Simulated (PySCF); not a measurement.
Structure problem from calculated spectra and properties.

Formula: C3H10O2S2Si2.

* NMR, other nuclei: isotropic shieldings of nuclei other than C and H, by class: 274 (1 O), 350 (1 O), 315 (1 Si), 379 (1 Si), 584 (2 S) ppm [GIAO PBE0/pcSseg-1]
* Rotational structure: rotational constants A, B, C: 1.794, 0.453, 0.411 GHz [GFN2-xTB]
* 13C NMR: chemical shifts (computed TMS as zero) by class: 58.5 (1 C), 41.9 (2 C) ppm [GIAO PBE0/pcSseg-1]
* 1H NMR: chemical shifts (computed TMS as zero) by class: 4.85 (3 H), 3.97 (1 H), 3.74 (2 H), 3.02 (2 H), 2.83 (2 H) ppm [GIAO PBE0/pcSseg-1]
* Dipole: 1.69 D [PBE0/pcSseg-1]

The electronic properties come from PySCF, for the isolated species, density fitting. Levels stand in brackets. Geometry: GFN2-xTB, one conformer, isolated molecule. NMR classes are plain means over equivalent atoms (diastereotopic ones count apart unless rotation or inversion swaps them), as if these changed places fast.

Question: What is the compound? Reason from the data.

Answer: Numbering: `[OH:1][Si:2]1([CH2:3][O:4][SiH3:5])[S:6][CH2:7][CH2:8][S:9]1`. Its formula, C3H10O2S2Si2, gives 1 degree of unsaturation: 1 ring and 0 π bonds in the structure found. 3 carbons fall into 2 classes; from least to most shielded: chain sp3 carbon bound to oxygen [C3] (58.5 ppm), ring sp3 carbon bound to sulfur [C7/C8] (41.9 ppm, 2 C, up to 3.2 ppm apart in this geometry). Hydrogen classes from least to most shielded: 3 H on an oxygen-bound silicon, Si5 (4.85 ppm), 1 H on a silanol oxygen, O1 (3.97 ppm), 2 H on an sp3 carbon bound to oxygen, C3 (3.74 ppm), 2 H on 2 like atoms (sp3 carbon bound to sulfur), C7/C8 (3.02 ppm), 2 H on 2 like atoms (sp3 carbon bound to sulfur), C7/C8 (2.83 ppm). The other shieldings belong to: 274 ppm, silanol oxygen [O1]; 350 ppm, silyl ether oxygen [O4]; 315 ppm, oxygen-bound silicon [Si2]; 379 ppm, oxygen-bound silicon [Si5]; 584 ppm, sulfur bonded to C and Si [S6/S9]. The optimised geometry has point group C1 and is an asymmetric top. Structure: `O[Si]1(CO[SiH3])SCCS1`. Computed isomers that give other values at the same levels: `O[Si@@]1(O[SiH3])CSCCS1` (13C chemical shifts (computed TMS as zero) by class: 41.2 (1 C), 36.9 (1 C), 22.2 (1 C) ppm); `O[Si]1(OC[SiH3])SCCS1` (1H chemical shifts (computed TMS as zero) by class: 4.36 (2 H), 3.97 (3 H), 2.84 (2 H), 2.79 (2 H), 2.40 (1 H) ppm). The assignments are read from this structure; whether some other isomer fits the data as well wasn't checked.

Timing: 3 timed runs behind this (PBE0/pcSseg-1 NMR shielding; inputs of 19 atoms) took 38 to 58 s of wall time each, on one thread of AMD EPYC 9R45 or Intel Xeon Platinum 8375C. The hosts were shared, so the times are rough.
